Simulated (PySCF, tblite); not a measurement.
Isomers of C6H10O3Si, one GFN2-xTB conformer each. Single-point energies are computed at PBE0/pcSseg-1 (PySCF, gas phase, no added dispersion term), electronic only.

| SMILES | GFN2-xTB relative energy (kJ/mol) |
| --- | --- |
| CC[C@@H]1[SiH2]C(=O)COC1=O | 0.0 |
| O=CC[C@H]1COCC(=O)[SiH2]1 | 79.5 |
| C[SiH](C)/C=C/C(=O)OC=O | 84.0 |
| CC(=O)[C@@H]1C[C@]1([SiH3])OC=O | 4.3 |

Conformers: `[CH3:1][CH2:2][C@@H:3]1[SiH2:4][C:5](=[O:6])[CH2:7][O:8][C:9]1=[O:10]` with C1–C2–C3–Si4 -169°, C2–C3–Si4–C5 178°, C3–Si4–C5–O6 -159°, Si4–C5–C7–O8 36°, C5–C7–O8–C9 -56°; `[O:1]=[CH:2][CH2:3][C@H:4]1[CH2:5][O:6][CH2:7][C:8](=[O:9])[SiH2:10]1` with O1–C2–C3–C4 19°, C2–C3–C4–C5 -168°, C3–C4–C5–O6 -178°, C4–C5–O6–C7 -84°, C5–O6–C7–C8 60°, O6–C7–C8–O9 165°; `[CH3:1][SiH:2]([CH3:3])/[CH:4]=[CH:5]/[C:6](=[O:7])[O:8][CH:9]=[O:10]` with C1–Si2–C4–C5 -120°, C4–C5–C6–O7 0°, C5–C6–O8–C9 180°, C6–O8–C9–O10 0°; `[CH3:1][C:2](=[O:3])[C@@H:4]1[CH2:5][C@:6]1([SiH3:7])[O:8][CH:9]=[O:10]` with C1–C2–C4–C5 -163°, C5–C6–O8–C9 162°, C6–O8–C9–O10 -1°.

Problem. What does PBE0/pcSseg-1 give for the same structures?

Solution. 
```csv
SMILES,PBE0/pcSseg-1 E (Eh),PBE0/pcSseg-1 (kJ/mol),GFN2-xTB (kJ/mol),point group
C[SiH](C)/C=C/C(=O)OC=O,-749.13307,0.0,84.0,Cs
CC[C@@H]1[SiH2]C(=O)COC1=O,-749.11497,47.5,0.0,C1
CC(=O)[C@@H]1C[C@]1([SiH3])OC=O,-749.08628,122.8,4.3,C1
O=CC[C@H]1COCC(=O)[SiH2]1,-749.08187,134.4,79.5,C1
```

GFN2-xTB puts CC[C@@H]1[SiH2]C(=O)COC1=O lowest instead; measured from each level's own lowest isomer, the values differ by up to 118.5 kJ/mol (CC(=O)[C@@H]1C[C@]1([SiH3])OC=O: 4.3 against 122.8). As drawn, the lowest has a C(=O)–O unit and a C=C bond outside aromatic rings, which the highest lacks.

Problem. Which frontier levels, dipoles and rotational constants go with these structures?

Solution. 
```csv
SMILES,"HOMO (eV, PBE0/pcSseg-1)",LUMO (eV),dipole (D),"A, B, C (MHz)"
C[SiH](C)/C=C/C(=O)OC=O,-7.90,-2.19,4.51,"3327, 372.6, 369.7"
CC[C@@H]1[SiH2]C(=O)COC1=O,-7.22,-1.80,3.06,"1976, 829.4, 671.1"
CC(=O)[C@@H]1C[C@]1([SiH3])OC=O,-7.40,-0.76,1.33,"1826, 826.6, 732.1"
O=CC[C@H]1COCC(=O)[SiH2]1,-6.18,-1.44,5.66,"1972, 857.7, 627.8"
```

Problem. What happens when harmonic zero-point energies from GFN2-xTB frequencies are added?

Solution. 
```csv
SMILES,ZPE (kJ/mol),electronic (kJ/mol),with ZPE (kJ/mol)
C[SiH](C)/C=C/C(=O)OC=O,381.0,0.0,0.0
CC[C@@H]1[SiH2]C(=O)COC1=O,389.8,47.5,56.3
CC(=O)[C@@H]1C[C@]1([SiH3])OC=O,380.4,122.8,122.2
O=CC[C@H]1COCC(=O)[SiH2]1,388.2,134.4,141.6
```

The zero-point energies span 9.4 kJ/mol. The order is unchanged.

Wall-clock times with 20 atoms in the input: PBE0/pcSseg-1 NMR shielding in PySCF (4 runs), 64 s to 2 min each. They ran on one thread of various Arm Neoverse and Intel Xeon processors. The times give a sense of scale. The hosts were shared with other jobs, which can slow a run.
